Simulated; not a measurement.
Calculated with an electronic-structure code (gas phase, PBE0-D4/def2-TZVP geometries, no zero-point term in ΔE). CBS: MP2 limit from def2 TZ/QZ plus the TZ coupled-cluster correction, frozen cores. Functionals use def2-TZVPP. def2 core potentials past Kr. For Br, In outer-core shells are correlated without core-valence functions, which leaves a few kJ/mol of doubt a bond. Scalar relativity is left out up to krypton.

`Cl[Si](Cl)(Br)Br` + `[CH3][In]([Br])[Br]` → `Cl[Si](Br)(Br)Br` + `[CH3][In]([Cl])[Br]`  (redistribution)

`Cl[Si](Cl)(Br)Br`:

Cartesian coordinates in Å:
```
Cl 1.417 -1.428 0.364
Si 0.023 -0.011 -0.021
Cl 0.232 0.620 -1.934
Br -1.977 -0.861 0.252
Br 0.305 1.681 1.340
```

`[CH3][In]([Br])[Br]`:

Z-matrix (Å, degrees):
```
C
In 1 2.130
H 1 1.089 2 109.4
H 1 1.089 2 109.1 3 121.2
H 1 1.090 2 108.5 3 -119.7
Br 2 2.465 1 123.7 3 -159.1
Br 2 2.465 1 123.9 3 21.3
```

`Cl[Si](Br)(Br)Br`:

```xyz
5

Cl   -1.768    0.459    0.943
Si   -0.024    0.006    0.013
Br    1.488    1.502    0.544
Br    0.643   -1.980    0.656
Br   -0.339    0.013   -2.156
```

`[CH3][In]([Cl])[Br]`:

```xyz
7

C     0.950   -0.062    0.632
In   -0.829    0.055   -0.528
Cl   -2.906   -0.644    0.252
Br   -0.958    0.920   -2.830
H     1.662    0.681    0.277
H     0.707    0.109    1.680
H     1.374   -1.060    0.516
```

| level | ΔE (kcal/mol) |
| --- | --- |
| B97M-V | 5.5 |
| revPBE | 5.2 |
| CCSD(T)/def2-SVP | 5.9 |
| HF/def2-QZVPP | 6.7 |

**Question.** What does CCSD(T)/CBS give? (An estimate is asked.)

**Answer.** The program gave: +5.5 kcal/mol. The listed levels differ from it by 0.0, -0.3, 0.4, 1.2 kcal/mol.

Largest T1 diagnostic among the species: 0.011.

From BLYP to BHLYP (50 % exact exchange), in def2-TZVPP and without D4, ΔE moves by +0.7 kcal/mol. In def2-TZVPP, CCSD(T) changes the Hartree–Fock value by −1.2 kcal/mol (the triples alone add −0.2 kcal/mol) and MP2 changes it by −1.3 kcal/mol. Leaving LDA and LC-ωPBE aside and taking each functional with its dispersion term where it has one, the values, not all of them listed here, spread over 0.9 kcal/mol, from revPBE-D4 to r2SCAN0-D4.

CCSD(T)/CBS has its own doubt, a few kJ/mol and more with outer-core shells, so smaller differences from it don't rank the levels.

Wall-clock times of runs on species here (5 to 7 atoms): revPBE-D4/def2-TZVPP single point (4 runs), 0.9 to 7.5 s each on 2 to 4 threads; PBE0-D4/def2-TZVPP single point (4 runs), 1.5 to 13 s each on 2 to 4 threads; MP2/def2-QZVPP single point (4 runs), 3.8 to 28 s each on 2 to 4 threads, plus one NVIDIA H100 GPU for one of the runs; CCSD(T)/def2-TZVPP single point (4 runs), 3 s to 4.1 min each on 2 to 4 threads, plus one NVIDIA H100 GPU for one of the runs. They ran on various AMD EPYC and Arm Neoverse processors (where recorded). Some hosts and some GPUs were shared, and the program was a development build.
